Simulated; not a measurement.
Results of a calculation; reference values are marked as such.
Problem. The mean radii <r> (bohr) of the occupied orbitals of an atom or ion are listed with their occupations. Code: a radial shooting solver on a logarithmic mesh with Libxc functionals. Model: scalar-relativistic Kohn-Sham, BLYP, spin-polarised, spherical densities, finite nucleus; Fermi nuclear charge, rms radius of each element as measured or else 0.836 A^(1/3) + 0.57 fm.

orbital  occ.      <r>
1s down     1  0.01388
1s up       1  0.01388
2s up       1  0.05827
2s down     1  0.05827
2p up       3  0.05412
2p down     3  0.05412
3s up       1   0.1497
3s down     1   0.1496
3p up       3   0.1534
3p down     3   0.1533
3d up       5   0.1393
3d down     5   0.1392
4s up       1   0.3116
4s down     1   0.3119
4p up       3   0.3295
4p down     3   0.3298
4d up       5   0.3323
4d down     5   0.3328
4f up       4   0.3107

Name the element and its charge. Open shells, if any, are filled with parallel spins first.

Solution. Z = 91, protactinium, charge +41: Pa41+ in [Kr] 4d10 4f4. The 1s radius gives Z: for a bare nucleus <r> = (2 gamma + 1)/(2Z) with gamma = sqrt(1 - (Z/c)^2), 0.01371 bohr for Z = 91, and screening makes it slightly larger (0.01388 here). The occupations add up to 50, and the charge is Z minus that.

Time and hardware: the run behind this needed 0.2 s of wall time on one thread (processor not recorded).
